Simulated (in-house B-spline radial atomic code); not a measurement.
Bk⁴⁺. Computed with a B-spline radial atomic code. Model: all-electron spherical atom, spin shells full or empty, radial basis limit, no spin-orbit coupling, Breit or QED, empty-state partial waves extrapolated as (l+1/2)^-4, RPA, G0W0 and static COHSEX of the highest shell as one setting changes (uncorrelated shells keep exact exchange).

Without the two-electron picture change, core correlation of heavy ions comes too large.

Given: element Bk; charge 4; filled core Rn; hamiltonian one-electron scalar X2C; mean-field start LDA VWN5; highest l of empty states 9; nuclear rms radius 5.8153 fm; highest mean-field shell 5f up.

Shell: 5f 7 0 (electrons up and down).

| lowest nl shells left uncorrelated | RPA correlation energy (hartree) | G0W0 level (eV) | G0W0 minus most complete (meV) | COHSEX level (eV) | linearised minus solved G0W0 (meV) |
| --- | --- | --- | --- | --- | --- |
| 0 | -8.7812 | -57.395 | 0 | -62.176 | -73.9 |
| 1 | -8.4653 | -57.395 | 0 | -62.176 | -73.9 |
| 2 | -8.2333 | -57.395 | 0.1 | -62.176 | -73.9 |
| 3 | -7.5697 | -57.394 | 0.5 | -62.175 | -73.9 |
| 4 | -7.3627 | -57.393 | 1.7 | -62.173 | -73.9 |
| 5 | -6.7149 | -57.388 | 6.6 | -62.171 | -73.8 |
| 6 | -5.619 | -57.386 | 9 | -62.206 | -73.7 |
| 7 | -5.4295 | -57.382 | 12.4 | -62.196 | -73.7 |
| 8 | ? | ? | ? | ? | ? |
| 9 | ? | ? | ? | ? | ? |
| 10 | -2.3888 | -57.313 | 81.4 | -61.942 | -72.1 |
| 11 | -2.2443 | -57.295 | 99.4 | -61.908 | -71.7 |
| 12 | -1.7813 | -57.25 | 145.3 | -61.776 | -71.3 |
| 13 | -0.88051 | -57.33 | 65.1 | -61.729 | -78 |
| 14 | -0.73301 | -57.341 | 54.1 | -61.549 | -83.2 |
| 15 | -0.25415 | -57.791 | -396.5 | -60.64 | -52.2 |

**Question.** What follows for lowest nl shells left uncorrelated = 9?

**Answer.** RPA correlation energy -3.8459 hartree; G0W0 level -57.346 eV; G0W0 minus most complete 49 meV; COHSEX level -62.097 eV; linearised minus solved G0W0 -72.8 meV.

**Question.** What follows for lowest nl shells left uncorrelated = 8?

**Answer.** RPA correlation energy -4.854 hartree; G0W0 level -57.37 eV; G0W0 minus most complete 24.5 meV; COHSEX level -62.163 eV; linearised minus solved G0W0 -73.4 meV.

Run times: 16 timed runs behind this took 1.8 to 13 s of wall time each (median 6.8 s), on one thread of Arm Neoverse V1. The hosts were shared, so the times are rough.
